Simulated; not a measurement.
Reactions of B2GeH6 (`B[BH][GeH3]`).

Isolated molecules relaxed with PBE0-D4/def2-TZVP; ΔE leaves out vibrations. CBS: MP2 limit from def2 TZ/QZ plus the TZ coupled-cluster correction, frozen cores. This one scheme is used for every species. Functionals use def2-TZVPP. For Ge outer-core shells are correlated without core-valence functions, which leaves a few kJ/mol of doubt a bond. Scalar relativity is left out up to krypton. One conformer a species, not always the lowest. Close contacts that the SMILES don't draw, and that count in the energies: Cl···B 2.18 Å in `B[SiH](N)Cl`.

| reaction | CCSD/CBS(def2) (kcal/mol) | ωB97M-V (kcal/mol) | r2SCAN-D4 (kcal/mol) | PBE-D4 (kcal/mol) |
| --- | --- | --- | --- | --- |
| `B[BH][GeH3]` → `BB` + `[GeH2]` | 41.1 | 39.9 | 46.9 | 44.3 |
| `B[BH][GeH3]` + `BN[SiH2]C` → `B[NH][GeH3]` + `BB[SiH2]C` | 14.5 | 14.3 | 13.9 | 12.6 |
| `B[BH][GeH3]` + `CC` → `BBCC` + GeH₄ | 2.7 | 1.6 | 3.4 | 4.0 |
| `B[BH][GeH3]` + `C=C[SiH2][SiH2]S` → `S[SiH2][SiH2][GeH3]` + `BBC=C` | -8.7 | -8.4 | -7.9 | -8.3 |
| `B[BH][GeH3]` + `CC(=N)C=O` → `O=C[BH][GeH3]` + `BC(C)=N` | 3.8 | 3.9 | 3.3 | 2.1 |
| `B[BH][GeH3]` + `CO[SiH](O)[SiH3]` → `C[BH][GeH3]` + `BO[SiH](O)[SiH3]` | -55.3 | -54.9 | -52.6 | -50.5 |
| `B[BH][GeH3]` + `O[C@@H]1S[Si@H]1F` → `F[Si@H]1S[C@@H]1[GeH3]` + `BBO` | -48.3 | -46.6 | -42.5 | -40.3 |
| `B[BH][GeH3]` + `C[SiH2]OC(F)(F)F` → `FC(F)(F)[O][GeH3]` + `BB[SiH2]C` | 19.0 | 18.1 | 17.7 | 16.1 |
| `B[BH][GeH3]` + `COC(=N)O` → `BBC(=N)O` + `C[O][GeH3]` | -3.7 | -2.3 | -0.3 | -0.1 |
| `B[BH][GeH3]` + `N[SiH](N)Cl` → `N[BH][GeH3]` + `B[SiH](N)Cl` | -7.0 | -10.5 | -10.2 | -15.1 |

(1) Give the CCSD(T)/CBS values in the same order. (Best estimate.)

Largest T1 diagnostic: 0.018, for `O=C[BH][GeH3]`.

Results:

(1) Computed: 42.7, 14.3, 2.9, -8.5, 2.8, -55.3, -47.9, 18.7, -3.5, -9.2 kcal/mol.

Wall times of runs on species here (3 to 13 atoms): PBE-D4/def2-TZVPP single point (29 runs), 0.6 to 7 s each on 2 to 4 threads, plus one NVIDIA H100 GPU for one of the runs; PBE0-D4/def2-TZVP vibrational analysis (24 runs), 3 s to 4.1 min each on 2 to 4 threads. They ran on various AMD EPYC, Arm Neoverse and Intel Xeon processors (where recorded). Some hosts and some GPUs were shared, so the times are rough. The program was a development build.
